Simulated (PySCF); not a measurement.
Members of one series of related molecules.

All values: CAM-B3LYP/def2-SVPD (PySCF) at PBE0-D3(BJ)/def2-SVP geometries, gas phase, one conformer each. Core orbitals are frozen in the response; Δα² is half the sum of the squared differences of the principal polarisabilities. Atoms past krypton carry effective core potentials. The calculation is non-relativistic apart from the core potentials, for bromine too. Dipoles and anisotropies that the point group forbids are given as zero.

Question: Rank by HOMO–LUMO gap, highest first.
A. trans-RuMe2(CO)4, `[CH3][Ru]([CH3])(<-[C-]#[O+])(<-[C-]#[O+])(<-[C-]#[O+])<-[C-]#[O+]`
B. trans-RuH2(CO)4, `[H][Ru]([H])(<-[C-]#[O+])(<-[C-]#[O+])(<-[C-]#[O+])<-[C-]#[O+]`
C. trans-RuCl2(CO)4, `[O+]#[C-]->[Ru]([Cl])([Cl])(<-[C-]#[O+])(<-[C-]#[O+])<-[C-]#[O+]`
D. trans-RuI2(CO)4, `[O+]#[C-]->[Ru]([I])([I])(<-[C-]#[O+])(<-[C-]#[O+])<-[C-]#[O+]`

Answer: B (8.30 eV), A (7.50 eV), C (7.18 eV), D (6.59 eV).

Question: Rank by HOMO energy, highest first.
A. cis-RuBr2(CO)4 (`[O+]#[C-]->[Ru]([Br])([Br])(<-[C-]#[O+])(<-[C-]#[O+])<-[C-]#[O+]`)
B. trans-RuI2(CO)4 (`[O+]#[C-]->[Ru]([I])([I])(<-[C-]#[O+])(<-[C-]#[O+])<-[C-]#[O+]`)
C. trans-RuCl2(CO)4 (`[O+]#[C-]->[Ru]([Cl])([Cl])(<-[C-]#[O+])(<-[C-]#[O+])<-[C-]#[O+]`)
D. trans-Ru(CN)2(CO)4 (`N#[C][Ru]([C]#N)(<-[C-]#[O+])(<-[C-]#[O+])(<-[C-]#[O+])<-[C-]#[O+]`)
E. trans-RuMe2(CO)4 (`[CH3][Ru]([CH3])(<-[C-]#[O+])(<-[C-]#[O+])(<-[C-]#[O+])<-[C-]#[O+]`)

Answer: E (-8.02 eV), B (-8.21 eV), A (-8.79 eV), C (-8.91 eV), D (-9.96 eV).

All values together:

```csv
SMILES,formula,μ (D),HOMO (eV),LUMO (eV),α (Å³),Δα (Å³),electrons,α per electron (Å³),ΔSCF removal energy (eV)
[H][Ru]([H])(<-[C-]#[O+])(<-[C-]#[O+])(<-[C-]#[O+])<-[C-]#[O+],C4H2O4Ru,0.00,-8.87,-0.57,14.48,5.56,102,0.142,9.46
[O+]#[C-]->[Ru]([Cl])([Cl])(<-[C-]#[O+])(<-[C-]#[O+])<-[C-]#[O+],C4Cl2O4Ru,0.00,-8.91,-1.73,17.95,0.70,134,0.134,9.50
[CH3][Ru]([CH3])(<-[C-]#[O+])(<-[C-]#[O+])(<-[C-]#[O+])<-[C-]#[O+],C6H6O4Ru,0.00,-8.02,-0.52,18.23,1.04,118,0.154,–
[O+]#[C-]->[Ru]([Br])([Br])(<-[C-]#[O+])(<-[C-]#[O+])<-[C-]#[O+],C4Br2O4Ru,4.99,-8.79,-1.65,20.47,3.17,170,0.120,–
N#[C][Ru]([C]#N)(<-[C-]#[O+])(<-[C-]#[O+])(<-[C-]#[O+])<-[C-]#[O+],C6N2O4Ru,0.00,-9.96,-1.71,17.33,0.88,126,0.138,–
[O+]#[C-]->[Ru]([I])([I])(<-[C-]#[O+])(<-[C-]#[O+])<-[C-]#[O+],C4I2O4Ru,0.00,-8.21,-1.62,25.01,9.09,206,0.121,8.86
```

A dash marks a removal energy that wasn't run or isn't settled.

Q: How closely does the mean polarisability follow the number of electrons in this set?

A: The correlation coefficient is 0.97; α per electron runs from 0.120 to 0.154 Å³.

Timing: 6 timed runs behind this (TDDFT CAM-B3LYP/def2-SVPD; inputs of 11 to 17 atoms) took 3.2 to 13 min of wall time each (median 9.7 min), on one thread of various Arm Neoverse and Intel Xeon processors. The hosts were shared, so the times are rough.
